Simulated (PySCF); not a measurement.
The PySCF input:
```python
from pyscf import gto, scf, dft

mol = gto.Mole()
mol.atom = '''
    Si    0.001929    0.007227    1.067714
    Cl    1.178613    1.407333   -0.451322
    Cl   -1.180201   -1.413285   -0.427971
'''
mol.basis = '6-31g'
mol.charge = -1
mol.spin = 1
mol.verbose = 4
mol.build()

mf = dft.UKS(mol)
mf.xc = 'pbe0'
mf.kernel()
```

What is the computed nuclear repulsion energy (PBE0/6-31G (PySCF))?

147.5396 Eh

Predict the Mulliken (on the basis functions themselves) charges in atom order from PBE0/6-31G.

Si1 0.16, Cl2 -0.58, Cl3 -0.58

Predict the total energy from PBE0/6-31G.

-1209.4892 Eh

These values belong to the state on which the SCF converged, which isn't shown to be the lowest.
